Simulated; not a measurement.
Z-matrix (Å, degrees):
```
C
Si 1 1.872
H 1 1.092 2 110.6
H 1 1.092 2 110.8 3 120.4
H 1 1.092 2 110.6 3 -119.2
Ga 2 2.406 1 111.3 3 59.6
H 2 1.492 1 111.1 3 -179.8
H 2 1.492 1 111.1 3 -60.9
Br 6 2.318 2 113.6 1 -0.4
H 6 1.566 2 133.9 1 179.6
```

Total charge 0; spin multiplicity 1.

Question: List the PBE0/def2-TZVPP orbital energies in eV. (Estimate.)

Answer: the program gave: Occupied: -13149.60, -10147.77, -1802.64, -1704.51, -1535.04, -1535.01, -1534.99, -1253.62, -1109.80, -1109.72, -1109.68, -278.07, -238.33, -178.65, -178.54, -178.49, -151.87, -144.99, -104.87, -104.66, -104.55, -99.66, -99.64, -99.62, -72.16, -72.13, -72.09, -72.00, -72.00, -23.99, -23.88, -23.77, -23.75, -23.66, -20.85, -19.89, -14.73, -12.33, -11.77, -11.65, -9.70, -9.64, -9.13, -8.53, -8.41, -7.45. Lowest empty: -2.03, -0.41, 0.25, 1.39, 1.60, 1.76, 2.19, 2.40.
